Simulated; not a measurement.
Question: All-electron atom: the einsteinium ion Es2+ in [Rn] 5f11 (the NIST ground configuration). All-electron calculation, Dirac Kohn-Sham, Wu-Cohen GGA, spin-unpolarised, spherical densities, finite nucleus; open shells are shared between the two j in proportion to 2j + 1; Fermi nuclear charge, rms radius 5.85 fm (estimated from 0.836 A^(1/3) + 0.57 fm). Program: a radial shooting solver on a logarithmic mesh with Libxc functionals. Some entries of the table are withheld. Estimate them.

orbital,occ.,eigenvalue (hartree),<r> (bohr)
1s1/2,2,-5093.129,(1)
2s1/2,2,-979.1735,0.05032
2p1/2,2,(2),0.04025
2p3/2,4,(3),0.05148
3s1/2,2,-253.1873,0.1315
3p1/2,2,-238.6713,0.1229
3p3/2,4,-190.7880,0.1430
3d3/2,4,-167.8094,(4)
3d5/2,6,-158.5361,(5)
4s1/2,2,-67.51217,(6)
4p1/2,2,-60.75077,0.2809
4p3/2,4,-47.81163,0.3193
4d3/2,4,-37.08941,0.3133
4d5/2,6,-34.77922,0.3243
4f5/2,6,-20.64933,(7)
4f7/2,8,-20.01188,(8)
5s1/2,2,-15.82216,0.5786
5p1/2,2,-13.03968,0.5963
5p3/2,4,-9.71594,0.6774
5d3/2,4,-5.63297,0.7428
5d5/2,6,-5.14035,0.7708
6s1/2,2,-2.65244,1.281
6p1/2,2,-1.83080,(9)
6p3/2,4,-1.32197,(10)
5f5/2,4.71429,-0.73005,1.126
5f7/2,6.28571,-0.66406,1.168

Answer: 
(1) 1s1/2 <r> (bohr): 0.01221
(2) 2p1/2 eigenvalue (hartree): -948.1693
(3) 2p3/2 eigenvalue (hartree): -744.2374
(4) 3d3/2 <r> (bohr): 0.1227
(5) 3d5/2 <r> (bohr): 0.1285
(6) 4s1/2 <r> (bohr): 0.2839
(7) 4f5/2 <r> (bohr): 0.3076
(8) 4f7/2 <r> (bohr): 0.3129
(9) 6p1/2 <r> (bohr): 1.427
(10) 6p3/2 <r> (bohr): 1.697

The calculation behind this needed 0.27 s of wall time on one thread (processor not recorded).
